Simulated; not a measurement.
Program: an electronic-structure code.

The input (input.yaml):

```yaml
crystal:
  periodic: [false, false, false]
  atoms:
    - { symbol: Si, position_ang: [-0.353895, 0.125613, 0.248344] }
    - { symbol: S, position_ang: [0.907699, 1.495134, 1.362268] }
    - { symbol: C, position_ang: [0.63586, -0.851035, -0.989938] }
    - { symbol: H, position_ang: [1.132768, -0.186839, -1.705474] }
    - { symbol: O, position_ang: [-1.52942, 0.892202, -0.622685] }
    - { symbol: O, position_ang: [-1.106575, -0.779091, 1.4194] }
    - { symbol: H, position_ang: [1.628939, 1.923801, 0.304336] }
    - { symbol: H, position_ang: [-0.029872, -1.514181, -1.552774] }
    - { symbol: H, position_ang: [1.402417, -1.461248, -0.501631] }
    - { symbol: H, position_ang: [-2.134065, 1.44849, -0.110547] }
    - { symbol: H, position_ang: [-0.553956, -1.092946, 2.1487] }
basis:
  gaussian: { orbitals: "6-31G*" }
hamiltonian:
  xc: b3lyp
  dispersion: d4
neb:
  order_check: false
  images: 7
  f_tol: 0.05
  max_iterations: 8
  final_atoms:
    - { symbol: Si, position_ang: [-0.837298, -0.54973159, 0.00276667] }
    - { symbol: S, position_ang: [1.496946, 2.027394, 0.64481543] }
    - { symbol: C, position_ang: [0.33568341, -1.3611165, -0.91826895] }
    - { symbol: H, position_ang: [1.54574508, 0.76975, 0.12483143] }
    - { symbol: O, position_ang: [-1.61119797, 0.81513397, -0.46730087] }
    - { symbol: O, position_ang: [-1.24091374, -0.86784779, 1.5699061] }
    - { symbol: H, position_ang: [1.36305348, 2.59367201, -0.5733441] }
    - { symbol: H, position_ang: [0.54010277, -1.04527669, -1.93628682] }
    - { symbol: H, position_ang: [0.73719385, -2.32607693, -0.62642743] }
    - { symbol: H, position_ang: [-1.57530127, 1.53320752, 0.18519193] }
    - { symbol: H, position_ang: [-0.75411362, -1.58920799, 1.9941156] }
  initial_path: idpp
  relax_end_points: true
```

Launched with:

```bash
$ dft run input.yaml --threads 2 --pin off --max-ram 3072MiB --backend cpu --events-out ev --progress --plain --runs-dir out
```

Problem. Does this input run?

Solution. The program refused the input.

```
Error: invalid value for `basis.gaussian`: such a run doesn't read neb.relax_end_points; remove what it names
```

The B3LYP-D4/6-31G* path search behind this (11 atoms in its input) lasted 0.02 s of wall time on 2 threads of Intel Xeon Platinum 8488C (Sapphire Rapids). The host was shared, so the time is rough. The program was a development build.
